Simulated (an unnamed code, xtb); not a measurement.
Molecule: trifluoro(methyl)silane, CH$_{3}$F$_{3}$Si (charge 0, singlet). SMILES: F[Si](F)(C)F

Atoms: Si1, F2, F3, F4, C5, H6, H7, H8. Bonds: Si1-F2, Si1-F3, Si1-F4, Si1-C5, C5-H6, C5-H7, C5-H8.

Optimised bond lengths (Å) and angles (degrees) at several levels: GFN1-xTB with xtb; PBE/def2-TZVP with the unnamed code; r2SCAN/def2-TZVP with the unnamed code.

```json
[
 {"coordinate": "Si1-F2", "GFN1-xTB": "1.580", "PBE/def2-TZVP": "1.598", "r2SCAN/def2-TZVP": "1.580"},
 {"coordinate": "Si1-C5", "GFN1-xTB": "1.895", "PBE/def2-TZVP": "1.840", "r2SCAN/def2-TZVP": "1.827"},
 {"coordinate": "C5-H6", "GFN1-xTB": "1.093", "PBE/def2-TZVP": "1.099", "r2SCAN/def2-TZVP": "1.092"},
 {"coordinate": "F2-Si1-F3", "GFN1-xTB": "107.4", "PBE/def2-TZVP": "107.1", "r2SCAN/def2-TZVP": "107.1"},
 {"coordinate": "F2-Si1-C5", "GFN1-xTB": "111.5", "PBE/def2-TZVP": "111.7", "r2SCAN/def2-TZVP": "111.7"},
 {"coordinate": "Si1-C5-H6", "GFN1-xTB": "112.3", "PBE/def2-TZVP": "110.5", "r2SCAN/def2-TZVP": "110.6"},
 {"coordinate": "H6-C5-H7", "GFN1-xTB": "106.5", "PBE/def2-TZVP": "108.4", "r2SCAN/def2-TZVP": "108.3"}
]
```
